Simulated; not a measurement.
Isoelectronic series with 66 electrons, all held in the configuration [Xe] 4f10 6s2, which need not be the ground one along the series. Calculated with a radial shooting solver on a logarithmic mesh with Libxc functionals: scalar-relativistic Kohn-Sham, r2SCAN, spin-unpolarised, spherical densities, finite nucleus; meta-GGA in the generalised Kohn-Sham scheme; Fermi nuclear charge, rms radius of each element as measured or else 0.836 A^(1/3) + 0.57 fm. Total energies (hartree) and mean radii <r> (bohr):

Dy: E (hartree) -12157.4043; 4f 0.8788; 6s 4.176; 5p 1.542; 5s 1.305
W8+: E (hartree) -16117.1856; 4f 0.5399; 6s 1.937; 5p 1.079; 5s 0.9746
Pb16+: E (hartree) -20766.1746; 4f 0.4186; 6s 1.386; 5p 0.8391; 5s 0.7717
Th24+: E (hartree) -26159.7548; 4f 0.3465; 6s 1.092; 5p 0.6900; 5s 0.6370
Cf32+: E (hartree) -32377.9713; 4f 0.2970; 6s 0.9003; 5p 0.5865; 5s 0.5393
Sg40+: E (hartree) -39530.9877; 4f 0.2604; 6s 0.7625; 5p 0.5096; 5s 0.4641
Fl48+: E (hartree) -47778.7800; 4f 0.2321; 6s 0.6565; 5p 0.4498; 5s 0.4034

4f drops below 6s between Dy and W8+. 4f drops below 5p between Dy and W8+. 4f drops below 5s between W8+ and Pb16+.

Timing: 7 timed runs behind this took 0.09 to 0.1 s of wall time each (median 0.1 s), on one thread (processor not recorded).
